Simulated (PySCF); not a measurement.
Precursor series Ti N(CH3)2-H. Gas-phase values, no solvent. One relaxed conformer stands for each flexible species; it need not be the lowest.

These are TPSSh-D3(BJ)/def2-TZVP // TPSS-D3(BJ)/def2-SVP in PySCF values and carry that method's errors. 

```json
[
 {"species": "0 of 4 N(CH3)2 replaced by H ([Ti(N(CH3)2)4])", "HOMO–LUMO gap (eV)": "4.10", "LUMO (eV)": "-1.01"},
 {"species": "1 of 4 N(CH3)2 replaced by H ([Ti(N(CH3)2)3(H)])", "HOMO–LUMO gap (eV)": "4.41", "LUMO (eV)": "[?]"},
 {"species": "4 of 4 N(CH3)2 replaced by H", "HOMO–LUMO gap (eV)": "4.64", "LUMO (eV)": "-3.59"}
]
```

Question: Complete the blanks.

Answer: 
- 1 of 4 N(CH3)2 replaced by H ([Ti(N(CH3)2)3(H)]), LUMO (eV): -1.16
